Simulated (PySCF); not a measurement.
This script is equivalent to a calculation on Pa⁶²⁺ (protactinium, charge +62).

```python
from pyscf import gto, scf, dft, mp, cc
mol = gto.M(atom="Pa 0 0 0", charge=62, spin=1, symmetry="D2h",
            basis=gto.etbs([(0, 18, 9.8, 2.5), (1, 14, 13, 2.5), (2, 7, 23, 2.5), (3, 4, 56, 2.7), (4, 4, 84, 2.7)]),
            nucmod="G")
mf = scf.UHF(mol).sfx2c1e()
mf.irrep_nelec = {'Ag': (6, 5), 'B1g': (1, 1), 'B2g': (1, 1), 'B3g': (1, 1), 'B1u': (2, 2), 'B2u': (2, 2), 'B3u': (2, 2)}
mf.kernel()
```

What total energy does it give?

-23882.78308 hartree (calculated).

Which occupied shell lies highest, and where?

4s α, at -4445.6 eV.

What is ⟨S²⟩, and what would a pure spin state give?

0.750, against 0.75.

Spin-orbit coupling, which splits the p, d and f shells strongly at this Z, is absent.
